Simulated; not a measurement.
Species: Ho+. Configuration: [Xe] 4f11 6p1 (not the ground configuration). Method: non-relativistic Kohn-Sham, BLYP, spin-unpolarised, spherical densities, point nucleus; relativity is left out, which matters for an element this heavy; computed with a radial shooting solver on a logarithmic mesh with Libxc functionals.

Normalised radial functions P(r) = r R(r), r in bohr:

r,4s,5p,6s
0.0007491,0.0573,0.0003,0.0075
0.001201,0.0891,0.0008,0.0116
0.001925,0.1359,0.0019,0.0177
0.003087,0.2008,0.0047,0.0262
0.004949,0.2811,0.0112,0.0367
0.007934,0.3578,0.0261,0.0467
0.01282,0.3775,0.0575,0.0492
0.02056,0.2429,0.1127,0.0315
0.03296,-0.1227,0.1834,-0.0163
0.05284,-0.5601,0.2070,-0.0731
0.08471,-0.4695,0.0608,-0.0595
0.1358,0.4835,-0.2349,0.0660
0.2177,0.8284,-0.2230,0.0982
0.349,-0.7384,0.3123,-0.1167
0.5596,-1.5634,0.3210,-0.0989
0.8971,-0.6106,-0.5365,0.2416
1.45,-0.0548,-0.9061,0.1402
2.324,-0.0008,-0.4691,-0.3904
3.726,0.0000,-0.0893,-0.5744
5.974,0.0000,-0.0044,-0.2667
9.578,0.0000,0.0000,-0.0332
15.35,0.0000,0.0000,-0.0006

4s: eigenvalue -361.31 eV, 3 radial nodes at r = 0.0289, 0.110, 0.290 bohr, <r> = 0.556 bohr, 90 % of the charge inside 0.798 bohr. 5p: eigenvalue -32.013 eV, 3 radial nodes at r = 0.0940, 0.271, 0.682 bohr, <r> = 1.57 bohr, 90 % of the charge inside 2.31 bohr. 6s (empty): eigenvalue -8.984 eV, 5 radial nodes at r = 0.0289, 0.109, 0.278, 0.645, 1.66 bohr, <r> = 3.85 bohr, 90 % of the charge inside 5.59 bohr.

The run behind this took 0.15 s (wall time) on one thread (processor not recorded).
